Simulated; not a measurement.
`O[SiH](F)I` + `CSC([SiH3])S` → `F[SiH](S)I` + `CSC(O)[SiH3]`  (redistribution)

Computed with an electronic-structure code on PBE0-D4/def2-TZVP structures; ΔE is electronic, products minus reactants. CCSD(T)/CBS is the MP2 limit (def2-TZVPP, def2-QZVPP) plus CCSD(T) − MP2 in def2-TZVPP, frozen cores. DFT in def2-TZVPP. Elements past krypton have def2 core potentials. For I outer-core shells are correlated without core-valence functions, which leaves a few kJ/mol of doubt a bond. One conformer a species, not always the lowest.

`O[SiH](F)I`:

Cartesian coordinates in Å:
```
O -0.655 -0.153 -1.164
Si 0.376 0.128 0.054
F 0.300 1.642 0.528
I -0.163 -1.230 1.994
H -1.592 -0.242 -0.980
H 1.734 -0.145 -0.433
```

`CSC([SiH3])S`:

Cartesian coordinates in Å:
```
C 2.058 0.026 0.666
S 0.867 -1.275 0.316
C -0.283 -0.389 -0.772
Si -1.395 0.811 0.167
S -1.312 -1.562 -1.683
H 2.541 0.371 -0.251
H 1.604 0.869 1.188
H 2.816 -0.418 1.312
H 0.290 0.127 -1.549
H -2.166 1.650 -0.788
H -0.598 1.704 1.050
H -2.321 0.000 0.997
H -2.100 -1.915 -0.653
```

`F[SiH](S)I`:

Cartesian coordinates in Å:
```
F 1.679 0.164 -0.609
Si 0.403 -0.038 0.321
S -1.140 1.314 -0.171
I -0.274 -2.351 0.056
H 0.796 0.232 1.716
H -1.464 0.679 -1.311
```

`CSC(O)[SiH3]`:

Z-matrix (Å, degrees):
```
C
S 1 1.800
H 1 1.091 2 107.0
H 1 1.089 2 110.2 3 -118.5
H 1 1.091 2 111.1 3 118.9
C 2 1.782 1 100.6 3 176.9
Si 6 1.904 2 107.6 1 166.3
O 6 1.423 2 110.0 1 -71.0
H 6 1.100 2 107.4 1 49.1
H 7 1.485 6 110.6 2 -75.3
H 7 1.490 6 106.9 2 166.0
H 7 1.483 6 110.4 2 47.3
H 8 0.963 6 108.2 2 178.8
```

| level | ΔE (kJ/mol) |
| --- | --- |
| PBE-D4 | 83.3 |
| PBE0-D4 | 88.6 |
| ωB97M-V | 94.9 |
| PBE0 | 86.0 |
| HF/def2-TZVPP | 99.0 |
| MP2/def2-TZVPP | 106.7 |
| CCSD/def2-TZVPP | 99.2 |
| MP2/def2-QZVPP | 108.0 |

Task: What does CCSD(T)/CBS give? (An estimate is asked.)

Result: Computed: +100.4 kJ/mol. The listed levels differ from it by -17.1, -11.8, -5.5, -14.4, -1.4, 6.3, -1.2, 7.6 kJ/mol.

Largest T1 diagnostic among the species: 0.012.

The D4 term adds +4.8 kJ/mol with B3LYP and +2.5 kJ/mol with PBE0; it sums over pairs of atoms, weighted by their polarisabilities, and B3LYP, whose exchange is more repulsive, gets the larger term. From PBE to PBE0 (25 % exact exchange), in def2-TZVPP and without D4, ΔE moves by +5.7 kJ/mol.

B3LYP here is the variant with VWN-RPA as its local correlation; programs differ in this.

CCSD(T)/CBS has its own doubt, a few kJ/mol and more with outer-core shells, so smaller differences from it don't rank the levels.

Wall times of runs on species here (6 to 13 atoms): PBE-D4/def2-TZVPP single point (4 runs), 2.6 to 3.9 s each on 2 to 4 threads; PBE0-D4/def2-TZVPP single point (4 runs), 3 to 5.5 s each on 2 to 4 threads; wB97M-V/def2-TZVPP single point (4 runs), 12 to 19 s each on 2 to 4 threads; MP2/def2-QZVPP single point (4 runs), 14 to 36 s each on 2 to 4 threads; PBE0-D4/def2-TZVP vibrational analysis (2 runs), 99 s to 1.7 min each on 2 threads; CCSD(T)/def2-TZVPP single point (4 runs), 96 s to 5.5 min each on 2 to 4 threads. They ran on Arm Neoverse V1 or Arm Neoverse V2. The hosts were shared, and the program was a development build.
